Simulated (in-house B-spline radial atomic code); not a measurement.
Stripping plutonium of all its electrons. The total binding energy is the sum of the 94 successive ionisation energies. Configuration: [Rn] (5f5/2)6 7s2. Computed with a B-spline radial code for spherical atoms: Dirac-Hartree-Fock, average of the jj configuration, Fermi nucleus of rms radius 5.8948 fm.

Dirac-Coulomb total energy: -29656.0702 hartree. First-order corrections (hartree): Breit 39.57, self-energy 37.21, vacuum polarisation -9.062, recoil 0.0375.

Question: What total binding energy follows, and how does it compare with the sum of NIST's ionisation energies?

Answer: 805139 eV from the corrected total, against 804766 ± 920 eV from NIST's table (measured, semi-empirical and theoretical entries, uncertainties added in quadrature). The difference, -373 eV, is within about twice the table's uncertainty, so it can't show the correlation energy.

Question: What share of the binding belongs to the last two electrons?

Answer: 34 % by NIST's values (274945.3 eV).

Time and hardware: the calculation behind this took 1.7 s of wall time on one thread (processor not recorded).
